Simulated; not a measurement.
Values are calculated unless marked as measured or tabulated.
Cf LXVI, 33 electrons, occupied as [Ar] 3d10 4s2 4p3. Level of theory: scalar-relativistic Kohn-Sham, exchange-only LDA, spin-polarised, spherical densities, point nucleus; open shells are filled with parallel spins first (spin-orbit coupling, left out, can overturn this in heavy ions) (a radial shooting solver on a logarithmic mesh with Libxc functionals).

Normalised radial functions P(r) = r R(r), r in bohr:

r,3d up,4s up,4p down
0.001663,0.0006,0.5349,0.0374
0.002384,0.0014,0.6225,0.0653
0.003389,0.0036,0.6875,0.1117
0.004819,0.0089,0.7014,0.1882
0.006853,0.0221,0.6192,0.3092
0.009822,0.0550,0.3820,0.4921
0.01397,0.1301,-0.0299,0.7244
0.01986,0.2939,-0.5633,0.9558
0.02824,0.6203,-0.9911,1.0401
0.04047,1.2034,-0.9002,0.7252
0.05755,2.0006,-0.0044,-0.1327
0.08183,2.7437,1.2067,-1.1763
0.1164,2.8866,1.2942,-1.3157
0.1668,2.0834,-0.5567,0.2650
0.2371,0.9059,-2.2826,2.0689
0.3372,0.1919,-1.7685,1.9086
0.4794,0.0146,-0.4702,0.6211
0.6872,0.0002,-0.0321,0.0558

3d up: eigenvalue -8196.9 eV, 0 radial nodes, <r> = 0.124 bohr, 90 % of the charge inside 0.191 bohr. 4s up: eigenvalue -5175.3 eV, 3 radial nodes at r = 0.0137, 0.0576, 0.153 bohr, <r> = 0.262 bohr, 90 % of the charge inside 0.370 bohr. 4p down (empty): eigenvalue -4641.7 eV, 2 radial nodes at r = 0.0551, 0.160 bohr, <r> = 0.275 bohr, 90 % of the charge inside 0.393 bohr.

The run behind this needed 0.19 s (wall time) on one thread (processor not recorded).
